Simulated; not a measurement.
The numbers below are computed, except where a source is named.
Species: Pa46+. Configuration: [Kr] 4d9 (the NIST ground configuration).

Level of theory: Dirac Kohn-Sham, PBE, spin-unpolarised, spherical densities, finite nucleus; open shells fill j = l - 1/2 first; Fermi nuclear charge, rms radius 5.6995 fm (a radial shooting solver on a logarithmic mesh with Libxc functionals).

Energy parts (hartree):
total: -25898.5407
kinetic: 31781.7882
electron-nucleus: -63061.5877
Hartree: 5762.1271
exchange-correlation: -380.8683

Orbitals (lengths in bohr, moments of r in powers of bohr; <r^-3> diverges for s and p1/2; r(max) is where P^2 peaks):
[
 {"orbital": "1s1/2", "occ.": "2", "eigenvalue (hartree)": "-4217.418", "<1/r>": "120.1", "r(max)": "0.008290", "<r^2>": "0.0002703", "<r^-3>": "-"},
 {"orbital": "2s1/2", "occ.": "2", "eigenvalue (hartree)": "-848.3027", "<1/r>": "30.30", "r(max)": "0.04939", "<r^2>": "0.003988", "<r^-3>": "-"},
 {"orbital": "2p1/2", "occ.": "2", "eigenvalue (hartree)": "-821.2181", "<1/r>": "30.28", "r(max)": "0.03533", "<r^2>": "0.002752", "<r^-3>": "-"},
 {"orbital": "2p3/2", "occ.": "4", "eigenvalue (hartree)": "-688.0168", "<1/r>": "22.50", "r(max)": "0.04413", "<r^2>": "0.003917", "<r^-3>": "33950"},
 {"orbital": "3s1/2", "occ.": "2", "eigenvalue (hartree)": "-270.8670", "<1/r>": "11.13", "r(max)": "0.1389", "<r^2>": "0.02542", "<r^-3>": "-"},
 {"orbital": "3p1/2", "occ.": "2", "eigenvalue (hartree)": "-258.6076", "<1/r>": "11.04", "r(max)": "0.1286", "<r^2>": "0.02282", "<r^-3>": "-"},
 {"orbital": "3p3/2", "occ.": "4", "eigenvalue (hartree)": "-227.4787", "<1/r>": "8.997", "r(max)": "0.1458", "<r^2>": "0.02866", "<r^-3>": "8562"},
 {"orbital": "3d3/2", "occ.": "4", "eigenvalue (hartree)": "-208.0000", "<1/r>": "8.875", "r(max)": "0.1123", "<r^2>": "0.02150", "<r^-3>": "1515"},
 {"orbital": "3d5/2", "occ.": "6", "eigenvalue (hartree)": "-201.6328", "<1/r>": "8.460", "r(max)": "0.1169", "<r^2>": "0.02304", "<r^-3>": "1176"},
 {"orbital": "4s1/2", "occ.": "2", "eigenvalue (hartree)": "-118.3412", "<1/r>": "5.140", "r(max)": "0.2991", "<r^2>": "0.1052", "<r^-3>": "-"},
 {"orbital": "4p1/2", "occ.": "2", "eigenvalue (hartree)": "-112.8469", "<1/r>": "5.056", "r(max)": "0.2938", "<r^2>": "0.1032", "<r^-3>": "-"},
 {"orbital": "4p3/2", "occ.": "4", "eigenvalue (hartree)": "-103.1647", "<1/r>": "4.358", "r(max)": "0.3225", "<r^2>": "0.1225", "<r^-3>": "2750"},
 {"orbital": "4d3/2", "occ.": "4", "eigenvalue (hartree)": "-94.54650", "<1/r>": "4.229", "r(max)": "0.3061", "<r^2>": "0.1153", "<r^-3>": "480.0"},
 {"orbital": "4d5/2", "occ.": "5", "eigenvalue (hartree)": "-92.59407", "<1/r>": "4.086", "r(max)": "0.3138", "<r^2>": "0.1207", "<r^-3>": "366.7"}
]

The highest occupied level is 4d5/2 at -2519.6 eV. The density falls to 0.001 e/bohr^3 at r = 0.91 bohr.

The calculation behind this took 0.11 s on one thread (processor not recorded).
